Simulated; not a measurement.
Q: Coulomb parameter of the 6d shell of neutral roentgenium in the model configuration [Rn] 5f14 6d8.5 7s1 7p1.5, as a second difference U = [E(n + 0.5) + E(n - 0.5) - 2 E(n)] / (0.5)^2 with all orbitals relaxed. "Bare": the charge of the atom changes with n. "Screened": the 7p shell takes up the change at fixed total charge, which measures U(6d,6d) + U(7p,7p) - 2 U(6d,7p). Calculated with a radial shooting solver on a logarithmic mesh with Libxc functionals: scalar-relativistic Kohn-Sham, BLYP, spin-unpolarised, spherical densities, point nucleus. Estimate both.

A: U(bare) = 8.642 eV, U(screened by 7p) = 2.094 eV, against the Slater integral F0(6d,6d) = 14.014 eV with frozen orbitals. The step up makes a negative ion, whose loosely bound charge lowers the bare value.

Cost: 5 timed runs behind this took 0.24 to 0.3 s of wall time each (median 0.24 s), on one thread (processor not recorded).
